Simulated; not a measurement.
Reactions of `[NH2][Sn][O][SiH3]`.

Calculated with an electronic-structure code (gas phase, PBE0-D4/def2-TZVP geometries, no zero-point term in ΔE). CBS: MP2 limit from def2 TZ/QZ plus the TZ coupled-cluster correction, frozen cores. This one scheme is used for every species. DFT in def2-TZVPP. def2 core potentials past Kr. For Br, Ge, Mg, Sc, Sn outer-core shells are correlated without core-valence functions, which leaves a few kJ/mol of doubt a bond. Scalar relativity is left out up to krypton. One conformer a species, not always the lowest.

| reaction | B2PLYP (kJ/mol) |
| --- | --- |
| `[NH2][Sn][O][SiH3]` + `F[SiH](F)F` → `[NH2][Sn][F]` + `F[SiH](F)O[SiH3]` | -6 |
| `[NH2][Sn][O][SiH3]` + `CO[SiH2]S` → `[SiH3]O[SiH2]S` + `C[O][Sn][NH2]` | 1 |
| `[NH2][Sn][O][SiH3]` + `[CH3][Ge][OH]` → `[CH3][Ge][O][SiH3]` + `[NH2][Sn][OH]` | 11 |
| `[NH2][Sn][O][SiH3]` + CH₃OH → `C[O][Sn][NH2]` + `O[SiH3]` | 22 |
| `[NH2][Sn][O][SiH3]` + HBr → `[NH2][Sn][Br]` + `O[SiH3]` | -67 |
| `[NH2][Sn][O][SiH3]` + `[OH][Mg][Br]` → `[NH2][Sn][Br]` + `[OH][Mg][O][SiH3]` | -13 |
| `[NH2][Sn][O][SiH3]` + `[NH2][Mg][OH]` → `[NH2][Mg][O][SiH3]` + `[NH2][Sn][OH]` | -14 |
| `[NH2][Sn][O][SiH3]` + `[OH][Sc]([Cl])[Cl]` → `[SiH3][O][Sc]([Cl])[Cl]` + `[NH2][Sn][OH]` | 1 |
| `[NH2][Sn][O][SiH3]` + `CO[SiH](O)O` → `CO[SiH](O)O[SiH3]` + `[NH2][Sn][OH]` | 7 |
| `[NH2][Sn][O][SiH3]` + `[CH3][AlH][O]C[SiH3]` → `[SiH3]C[O][AlH][SiH3]` + `C[O][Sn][NH2]` | 208 |

Give the CCSD(T)/CBS values in the same order. (An estimate is asked.)

The calculation gave: -2, 0, 12, 24, -65, -14, -14, 1, 7, 205 kJ/mol.

Largest T1 diagnostic: 0.017, for `[NH2][Sn][F]`.

Wall times of runs on species here (2 to 14 atoms): PBE0-D4/def2-TZVPP single point (24 runs), 0.5 to 6.5 s each on 2 to 4 threads, plus one NVIDIA H100 GPU for one of the runs; PBE0-D4/def2-TZVP vibrational analysis (21 runs), 3.5 s to 7.9 min each on 2 to 4 threads, plus one NVIDIA H100 GPU for one of the runs. They ran on various AMD EPYC, Arm Neoverse and Intel Xeon processors (where recorded). Some hosts and some GPUs were shared, so the times are rough. The program was a development build.
